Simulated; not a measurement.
PBE against PBE0 for [C2H7OSi]+, multiplicity 1. Each level is taken at its own relaxed geometries (where no basis is named, def2-TZVP; correlated levels with the program's default frozen cores; DFT functionals carry a dispersion term only where D3 is named).

The structure compared is the lowest at PBE0 among those that both levels reach and that pass the checks made (modes over 15 cm⁻¹, clear bonding, no singlet with degenerate open orbitals and, where defined, T1 under 0.022 for singlets or 0.03 for open shells and <S²> within 0.1 of the pure value). Its geometry at PBE0:

```xyz
11

C      1.5497    -0.4941     0.1246
Si    -0.0443     0.3510    -0.1097
C     -1.6724    -0.4061     0.1401
O     -0.1012     1.8710    -0.5505
H      1.8316    -0.4236     1.1834
H      1.4560    -1.5562    -0.1182
H      2.3478    -0.0460    -0.4707
H     -1.8713    -1.1063    -0.6807
H     -2.4585     0.3501     0.1594
H     -1.6823    -0.9875     1.0673
H      0.6452     2.4477    -0.7450
```
Charge +1, spin multiplicity 1.

```
quantity                                 PBE   PBE0    MP2  PBE − PBE0
-------------------------------------  -----  -----  -----  ----------
mean C–H bond (Å)                      1.101  1.094  1.093      +0.007
mean C–Si bond (Å)                     1.828  1.816  1.818      +0.012
mean O–H bond (Å)                      0.975  0.963  0.968      +0.012
mean O–Si bond (Å)                     1.603  1.584  1.589      +0.020
highest mode (cm⁻¹)                     3707   3865   3806        -158
harmonic zero-point energy (kcal/mol)  53.31  54.88  55.24       -1.58
```

The ab initio and DFT runs are restricted. MP2 started from a stationary point reached with PBE0/def2-TZVP. Only some starts were tried; other isomers or loose complexes may lie lower. Modes are matched by rank, not by symmetry. 

PBE0 is itself an approximate functional, so these are differences between two approximations. Differences are taken before rounding.
Bonds are judged by distance (1.2 times the sum of covalent radii, 1.32 for bridging hydrogen, 1.5 where pieces are held stiffly; atoms across a flat four-ring of two O, N, S or halogen bridges, and doubly bridged s-block atoms, are not joined).
